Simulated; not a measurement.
Species: the caesium ion Cs2+. Configuration: [Kr] 4d10 5s2 5p5 (the NIST ground configuration).

Method: scalar-relativistic Kohn-Sham, PBEsol, spin-polarised, spherical densities, finite nucleus; open shells are filled with parallel spins first (spin-orbit coupling, left out, can overturn this in heavy ions); Fermi nuclear charge, rms radius 4.8041 fm; computed with a radial shooting solver on a logarithmic mesh with Libxc functionals.

Energy parts (eV):
| part | energy |
|---|---|
| total | -211772.81 |
| kinetic | 223094.74 |
| electron-nucleus | -511667.84 |
| Hartree | 81925.72 |
| exchange-correlation | -5125.42 |

Orbitals (lengths in bohr, moments of r in powers of bohr):
orbital  occ.  eigenvalue (eV)   <1/r>
1s up       1        -35796.89   59.37
1s down     1        -35796.84   59.37
2s up       1        -5629.991   13.64
2s down     1        -5629.965   13.64
2p up       3        -5053.240   13.00
2p down     3        -5053.197   13.00
3s up       1        -1183.778   4.914
3s down     1        -1183.734   4.914
3p up       3        -998.1520   4.666
3p down     3        -998.1027   4.666
3d up       5        -725.4052   4.422
3d down     5        -725.3581   4.422
4s up       1        -237.0077   2.018
4s down     1        -236.9124   2.018
4p up       3        -177.6205   1.856
4p down     3        -177.5206   1.856
4d up       5         -91.1674   1.585
4d down     5         -91.0247   1.586
5s up       1         -43.0302  0.7702
5s down     1         -42.2804  0.7719
5p up       3         -29.1577  0.6539
5p down     2         -28.3899  0.6529

The highest occupied level is 5p down at -28.390 eV. The electron density at the nucleus is 3.061e+05 e/bohr^3 (large components only). Summed over all electrons, <r^2> = 43.49 bohr^2, which gives a Langevin (diamagnetic) susceptibility term of -34.4 x 10^-6 cm^3/mol. For comparison, the ionisation energy in NIST's Atomic Spectra Database is 33.195 eV (semi-empirical). In exact Kohn-Sham theory the highest level is minus the ionisation energy, but local and semilocal functionals leave it too shallow, through self-interaction and a potential that decays too fast; potentials with the right tail come closer. Spin moment in Bohr magnetons: 1. The spin density at the nucleus is -0.8821 e/bohr^3 (1s -0.2296, 2s 0.0539, 3s 0.0274, 4s 0.1244, 5s -0.8581).

The run behind this took 0.19 s (wall time) on one thread (processor not recorded).
